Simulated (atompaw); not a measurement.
PBEsol PAW (atompaw) dataset for osmium (Os), scalar-relativistic all-electron reference.

atompaw 4.2.0.5 input, output lines left out:

```
Os 76
GGA-PBESOL scalarrelativistic loggrid 2001 logderivrange -9 5 351
6 6 5 4 0 0
6 0 1
6 1 1
5 2 6
0 0 0
c
c
c
c
v
v
c
c
c
v
v
c
c
v
c
2
2.25 2.00 1.55 1.20
n
n
y
-0.3
n
custom polynom2 7 10 vanderbiltortho besselshape
3 0.5 troulliermartins
1.10
2.25
1.50
2.25
2.25
1.70
```

All-electron outer shells of the reference configuration (PBEsol, scalar-relativistic, ld1.x):

```tsv
shell	level (eV)	outermost node (bohr)	outermost maximum (bohr)
4d	-274.49	0.21	0.44
5s	-93.40	0.51	0.91
4f	-53.81	–	0.40
5p	-52.67	0.55	1.03
5d	-7.94	0.60	1.36
6s	-7.40	1.20	2.45
6p	-2.12	1.43	3.38
```

Q: Is a potential produced?

A: No. atompaw 4.2.0.5 stopped with "atompaw: The overlap operator has at least one negative eigenvalue!": the overlap operator built from these waves and projectors is not positive definite.

The atompaw run behind this lasted 9.8 s of wall time on one thread (processor not recorded).
